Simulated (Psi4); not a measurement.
C₄H₅Si, charge +1, singlet, at a GFN2-xTB geometry (a state made from the parent by changing its charge); MP4/STO-3G in Psi4.

The Psi4 input:
```
memory 2 GB

molecule mol {
1 1
C    -0.587223   -1.342331   -0.016655
C     0.724839   -1.115559   -0.214029
Si    1.004106    0.745844   -0.102624
C    -0.829713    1.037659    0.224748
C    -1.438904   -0.162664    0.223734
H    -1.031313   -2.325599   -0.026554
H     1.442158   -1.897727   -0.398608
H     2.163140    1.606766   -0.221082
H    -1.348344    1.967412    0.389020
H    -2.497121   -0.295300    0.387175
}

set {
  basis sto-3g
  reference rhf
}

energy('mp4')
print_variables()
```

What the program printed (banner, timings and long lists left out):

```
   => Loading Basis Set <=

    Name: STO-3G
    Role: ORBITAL
    Keyword: BASIS

         ---------------------------------------------------------
                                   SCF
               by Justin Turney, Rob Parrish, Andy Simmonett
                          and Daniel G. A. Smith
                              RHF Reference
         ---------------------------------------------------------

  ==> Geometry <==

    Molecular point group: c1
    Full point group: C1

    Geometry (in Angstrom), charge = 1, multiplicity = 1:

       Center              X                  Y                   Z               Mass
    ------------   -----------------  -----------------  -----------------  -----------------
         C           -0.602508346510    -1.353684854440    -0.015092837499    12.000000000000
         C            0.709553653490    -1.126912854440    -0.212466837499    12.000000000000
         SI           0.988820653490     0.734490145560    -0.101061837499    27.976926534650
         C           -0.844998346510     1.026305145560     0.226310162501    12.000000000000
         C           -1.454189346510    -0.174017854440     0.225296162501    12.000000000000
         H           -1.046598346510    -2.336952854440    -0.024991837499     1.007825032230
         H            1.426872653490    -1.909080854440    -0.397045837499     1.007825032230
         H            2.147854653490     1.595412145560    -0.219519837499     1.007825032230
         H           -1.363629346510     1.956058145560     0.390582162501     1.007825032230
         H           -2.512406346510    -0.306653854440     0.388737162501     1.007825032230

  Running in c1 symmetry.

  Rotational constants: A =      0.23566  B =      0.16893  C =      0.09840 [cm^-1]
  Rotational constants: A =   7065.03976  B =   5064.35568  C =   2949.84811 [MHz]
  Nuclear repulsion =  190.895545535893831

  Charge       = 1
  Multiplicity = 1
  Electrons    = 42
  Nalpha       = 21
  Nbeta        = 21

  ==> Algorithm <==

  SCF Algorithm Type is PK.
  DIIS enabled.
  MOM disabled.
  Fractional occupation disabled.
  Guess Type is SAD.
  Energy threshold   = 1.00e-08
  Density threshold  = 1.00e-08
  Integral threshold = 1.00e-12

  ==> Primary Basis <==

  Basis Set: STO-3G
    Blend: STO-3G
    Number of shells: 22
    Number of basis functions: 34
    Number of Cartesian functions: 34
    Spherical Harmonics?: true
    Max angular momentum: 1

  ==> Integral Setup <==

[...]
  @RHF Final Energy:  -437.85928665353555
    Total Energy =                       -437.8592866535355483
[...]
      Number of AO shells:              22
      Number of SO shells:              22
      Number of primitives:             66
      Number of atomic orbitals:        34
      Number of basis functions:        34

      Number of irreps:                  1
      Integral cutoff                 1.00e-12
      Number of functions per irrep: [  34 ]

 OEINTS: Overlap, kinetic, potential, dipole, and quadrupole integrals
         stored in file 35.

      Computed 167163 non-zero two-electron integrals.
        Stored in file 33.

        ==> Transform all two-electron integrals <==

	Presorting SO-basis two-electron integrals.
	Sorting File: SO Ints (nn|nn) nbuckets = 1
	Constructing frozen core operators
	Starting first half-transformation.
	Sorting half-transformed integrals.
	First half integral transformation complete.
	Starting second half-transformation.
	Two-electron integral transformation complete.

Traceback (most recent call last):
  File "psi4", line 375, in <module>
  File "<string>", line 31, in <module>
  File "site-packages/psi4/driver/driver.py", line 533, in energy
  File "site-packages/psi4/driver/procrouting/proc.py", line 1143, in select_mp4
  File "site-packages/psi4/driver/procrouting/proc.py", line 5712, in run_fnocc

RuntimeError:
Fatal Error: ndocc must be less than nvirt
The most recent 5 function calls were:

psi::PsiException::PsiException(std::__cxx11::basic_string<char, std::char_traits<char>, std::allocator<char> >, char const*, int)

Printing out the relevant lines from the Psithon --> Python processed input file:
    H    -2.497121   -0.295300    0.387175
    ""","mol")
    core.IO.set_default_namespace("mol")
    core.set_global_option("BASIS", "sto-3g")
    core.set_global_option("REFERENCE", "rhf")
--> energy('mp4')
    print_variables()

!----------------------------------------------------------------------------------!
!                                                                                  !
! Fatal Error: ndocc must be less than nvirt                                       !
! The most recent 5 function calls were:                                           !
! psi::PsiException::PsiException(std::__cxx11::basic_string<char,                 !
!     std::char_traits<char>, std::allocator<char> >, char const*, int)            !
!                                                                                  !
!----------------------------------------------------------------------------------!
```

The program stopped with an error.
